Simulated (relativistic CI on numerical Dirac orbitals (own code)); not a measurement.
**Magnetism of Mt4+, 6d5, in a crystal field**

Calculated by Dirac-Coulomb-Breit CI, separate exchange-only KLI orbitals for each configuration, QED by a radiative potential, valence Slater integrals scaled by 0.9, one configuration in a parametric crystal field (own radial code). With so little scaling, terms lie 10 to 35 % too far apart, which can change the order of excited levels.

Field parameters in Wybourne normalisation: D3d B²₀ = −7Dσ, B⁴₀ = −14Dq − 21Dτ, B⁴₃ = −14√(10/7) Dq. The field is a parameter set, without covalency.

S is read from ⟨S²⟩ = S(S + 1).

Powder χT (cm³ K mol⁻¹) by Van Vleck's formula, with temperature-independent terms:

```tsv
Field	2 K	5 K	10 K	20 K	50 K	100 K	200 K	300 K
D3d, 10Dq = 24100, Dσ = -1200, Dτ = -360 cm⁻¹	0.437	0.437	0.438	0.44	0.446	0.456	0.475	0.495
D3d, 10Dq = 24100, Dσ = 1200, Dτ = -360 cm⁻¹	0.493	0.494	0.495	0.496	0.502	0.512	0.531	0.55
D3d, 10Dq = 24100, Dσ = 980, Dτ = -360 cm⁻¹	0.489	0.49	0.491	0.492	0.498	0.508	0.527	0.546
D3d, 10Dq = 24100, Dσ = 760, Dτ = -360 cm⁻¹	0.485	0.485	0.486	0.488	0.494	0.503	0.522	0.542
D3d, 10Dq = 24100, Dσ = 550, Dτ = -360 cm⁻¹	0.48	0.481	0.482	0.484	0.489	0.499	0.518	0.537
D3d, 10Dq = 24100, Dσ = 330, Dτ = -360 cm⁻¹	0.475	0.476	0.477	0.479	0.485	0.494	0.513	0.533
D3d, 10Dq = 24100, Dσ = 110, Dτ = -360 cm⁻¹	0.47	0.471	0.472	0.474	0.479	0.489	0.508	0.528
D3d, 10Dq = 24100, Dσ = -110, Dτ = -360 cm⁻¹	0.465	0.465	0.466	0.468	0.474	0.484	0.503	0.523
```

Question: For D3d, 10Dq = 24100, Dσ = 980, Dτ = -360 cm⁻¹: what effective moment follows at 300 K?

Answer: μ_eff = √(8χT) = 2.09 μB. The ground level has S = 1.00; the spin-only moment for S = 1/2 is 1.73 μB. The difference comes from the orbital moment, spin-orbit mixing of terms and temperature-independent paramagnetism, all larger in this ionic model than in covalent complexes.
